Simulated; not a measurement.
Results of a calculation; reference values are marked as such.
Species: La3+. Configuration: [Kr] 4d10 5s1 5p6 6s1 (not the ground configuration). Level of theory: non-relativistic Kohn-Sham, r2SCAN, spin-polarised, spherical densities, point nucleus; open shells are filled with parallel spins first (spin-orbit coupling, left out, can overturn this in heavy ions); meta-GGA in the generalised Kohn-Sham scheme; relativity is left out, which matters for an element this heavy (a radial shooting solver on a logarithmic mesh with Libxc functionals).

Local quantities along the radius. ELF = 1/(1 + alpha^2) is the electron localisation function; alpha = (tau - tau_W)/tau_unif compares the Pauli kinetic energy density with that of the uniform gas (summed over spins); r v_xc is r times the local exchange-correlation potential of spin up (hartree bohr, multiplicative part alone); s = |grad rho|/(2 (3 pi^2)^(1/3) rho^(4/3)) is the reduced gradient; 4 pi r^2 rho is in e/bohr.

r (bohr),ELF,alpha,r v_xc,s,4 pi r^2 rho
0.001853,0.999,0.02358,-0.1345,0.3888,4.579
0.002157,0.999,0.02471,-0.1500,0.3933,5.995
0.002511,0.999,0.02609,-0.1676,0.3985,7.803
0.0029,0.999,0.02770,-0.1865,0.4043,9.957
0.003376,0.999,0.02980,-0.2088,0.4115,12.78
0.00393,0.999,0.03246,-0.2337,0.4200,16.27
0.004538,0.999,0.03566,-0.2598,0.4294,20.24
0.005283,0.998,0.04001,-0.2902,0.4412,25.21
0.006102,0.998,0.04541,-0.3216,0.4544,30.64
0.007103,0.997,0.05303,-0.3574,0.4708,37.08
0.008269,0.996,0.06352,-0.3958,0.4903,44.05
0.00955,0.994,0.07740,-0.4344,0.5121,50.88
0.01112,0.990,0.09846,-0.4770,0.5390,57.87
0.01294,0.983,0.1299,-0.5217,0.5704,64.06
0.01495,0.970,0.1753,-0.5659,0.6039,68.63
0.0174,0.941,0.2501,-0.6138,0.6420,71.51
0.02026,0.880,0.3699,-0.6562,0.6787,72.11
0.0234,0.770,0.5473,-0.6679,0.7037,70.71
0.02724,0.597,0.8211,-0.6208,0.7036,67.89
0.03171,0.427,1.157,-0.5794,0.6547,65.11
0.03662,0.334,1.411,-0.6250,0.5543,64.15
0.04263,0.327,1.434,-0.7071,0.4193,66.41
0.04963,0.410,1.199,-0.7463,0.3134,72.61
0.05731,0.544,0.9162,-0.8933,0.2753,81.13
0.06672,0.671,0.7000,-1.002,0.2950,90.17
0.07768,0.733,0.6036,-1.067,0.3523,95.58
0.08971,0.720,0.6243,-1.096,0.4198,94.83
0.1044,0.619,0.7854,-1.089,0.4793,87.99
0.1206,0.462,1.079,-1.029,0.4848,79.11
0.1404,0.349,1.366,-1.023,0.3988,72.65
0.1635,0.379,1.280,-1.066,0.2714,73.04
0.1888,0.526,0.9494,-1.306,0.2238,78.45
0.2198,0.687,0.6757,-1.453,0.2753,82.80
0.2558,0.755,0.5700,-1.455,0.3939,78.37
0.2955,0.710,0.6397,-1.421,0.5420,64.50
0.344,0.475,1.051,-1.141,0.6808,45.71
0.4004,0.214,1.917,-1.037,0.5972,32.20
0.4625,0.231,1.825,-0.8940,0.2792,28.94
0.5384,0.532,0.9376,-1.410,0.1661,32.33
0.6268,0.751,0.5757,-1.563,0.2804,34.67
0.7238,0.773,0.5419,-1.507,0.4465,31.27
0.8427,0.657,0.7224,-1.403,0.6377,23.09
0.981,0.400,1.226,-1.119,0.7797,14.84
1.133,0.236,1.798,-1.081,0.7207,9.940
1.319,0.310,1.491,-1.241,0.5314,7.760
1.535,0.577,0.8570,-1.211,0.5289,6.715
1.773,0.714,0.6331,-1.220,0.7029,5.428
2.064,0.635,0.7579,-1.033,0.9929,3.663
2.384,0.363,1.324,-0.8659,1.304,2.167
2.775,0.178,2.146,-0.7970,1.484,1.174
3.231,0.280,1.603,-1.038,1.433,0.6983
3.731,0.693,0.6663,-0.6862,1.631,0.4552
4.344,0.907,0.3210,-0.5174,2.393,0.2552
5.057,0.977,0.1548,-0.5319,3.992,0.1088
5.84,0.992,0.08708,-0.3323,7.069,0.03503
6.799,0.997,0.05836,0.04555,14.31,0.007140
7.915,0.997,0.05072,0.5013,32.83,0.0009293

On this mesh the ELF has minima near r = 0.043, 0.14, 0.40, 1.1, 2.8 bohr, which separate the shells, and maxima near 0.078 (0.73), 0.26 (0.75), 0.72 (0.77), 1.8 (0.71).

Cost: the calculation behind this needed 0.18 s on one thread of Arm Neoverse V2. The host was shared with other jobs.
